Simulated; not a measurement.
`ClBC1CO1` + HI → `IC1CO1` + `BCl` at 500 K and 1 bar (substitution at a C–B bond).

Computed with an electronic-structure code on PBE0-D4/def2-TZVP structures; ΔE is electronic, products minus reactants. CCSD(T)/CBS is the MP2 limit (def2-TZVPP, def2-QZVPP) plus CCSD(T) − MP2 in def2-TZVPP, frozen cores. This one scheme is used for every species. Elements past krypton have def2 core potentials. For I outer-core shells are correlated without core-valence functions, which leaves a few kJ/mol of doubt a bond. Each species was taken in one conformer, which may not be the lowest.

```tsv
species	CCSD(T)/CBS energy (Eh)	H − E (kJ/mol)	S (J/(mol·K))
`ClBC1CO1`	-638.23862	199.3	363.3
HI	-298.03592	28.6	221.6
`IC1CO1`	-450.46442	154.2	338.1
`BCl`	-485.78909	75.1	258.0
```

H − E and S are ideal-gas, rigid-rotor, harmonic terms from PBE0-D4/def2-TZVP, for one conformer and one mirror image of each species. 1 Eh = 2625.50 kJ/mol, R = 8.31446 J/(mol·K).

**Question.** By hand: ΔE, ΔH, ΔS and ΔG.

**Answer.** ΔE = (-450.46442) + (-485.78909) − (-638.23862) − (-298.03592) = 0.02103 Eh = 55.2 kJ/mol. Δ(H − E) = 154.2 + 75.1 − 199.3 − 28.6 = 1.4, so ΔH = 56.6 kJ/mol. ΔS = 338.1 + 258.0 − 363.3 − 221.6 = 11.2 J/(mol·K). ΔG = 56.6 − 500 × (11.2)/1000 = 51.0 kJ/mol.

**Question.** By hand: the equilibrium constant, and the temperature at which ΔG would vanish if ΔH and ΔS stayed fixed.

**Answer.** log₁₀ K = −ΔG/(RT ln 10) = -5.3. ΔG = 0 at ΔH/ΔS = 5054 K, far beyond where these terms or the molecules hold.

The number of gas molecules stays the same, so ΔS is small and ΔH decides. A doubt of 5 kJ/mol in ΔE shifts log₁₀ K by 0.5 here. Other conformers and mirror images would add mixing entropy, several J/(mol·K) or more a flexible species. These are equilibria of isolated gas molecules and say nothing of rates. Largest T1 diagnostic: 0.012 (customary marks: 0.02 for closed shells, 0.045 for open ones).

Wall-clock times of runs on species here (2 to 9 atoms): PBE0-D4/def2-TZVPP single point (4 runs), 0.35 to 4.4 s each; CCSD(T)/def2-QZVPP single point (2 runs), 2.6 to 6.5 s each; PBE0-D4/def2-TZVP relaxation (4 runs), 2 to 47 s each; MP2/def2-QZVPP single point (2 runs), 19 to 31 s each; PBE0-D4/def2-TZVP vibrational analysis (4 runs), 3.1 s to 3.1 min each; CCSD(T)/def2-TZVPP single point (4 runs), 0.8 s to 2.8 min each. They ran on 2 threads of Arm Neoverse V1 (where recorded). Some hosts were shared, so the times are rough. The program was a development build.
